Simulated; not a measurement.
Bh, 107 electrons, occupied as [Rn] 5f14 6d3.5 7s2 7p1.5 (fractional occupations, a model configuration). Calculated with a radial shooting solver on a logarithmic mesh with Libxc functionals: scalar-relativistic Kohn-Sham, LDA (Slater exchange, Perdew-Wang correlation), spin-unpolarised, spherical densities, point nucleus.

Normalised radial functions P(r) = r R(r), r in bohr:

```
   r/bohr * 5f, o 6d (the largest magnitude, 1.2, reaches the edge; | marks zero, & curves that meet)
0.0007646                             &
 0.001061                             &
 0.001473                             &
 0.002045                             &
 0.002839                             &
 0.003941                             &
 0.005471                             &
 0.007595                             &
  0.01054                             &
  0.01464                             &
  0.02032                             *o
  0.02821                             *o
  0.03884                             |* o
  0.05392                             | * o
  0.07485                             |   o*
   0.1039                             | o      *
   0.1442                           o |             *
   0.2002                        o    |              *
    0.278                          o  |      *
   0.3859                    *        |   o
   0.5357     *                       |       o
   0.7436  *                          | o
    1.032         *         o         |
    1.433            o      *         |
    1.973             o           *   |
     2.74                  o         *|
    3.803                        o    *
    5.279                           o *
    7.329                             &
    10.17                             &
    14.12                             &
```

5f: eigenvalue -41.547 eV, 1 radial node at r = 0.326 bohr, <r> = 0.830 bohr, 90 % of the charge inside 1.27 bohr. 6d: eigenvalue -8.482 eV, 3 radial nodes at r = 0.126, 0.324, 0.783 bohr, <r> = 2.04 bohr, 90 % of the charge inside 3.12 bohr.

Timing: the run behind this took 0.24 s of wall time on one thread (processor not recorded).
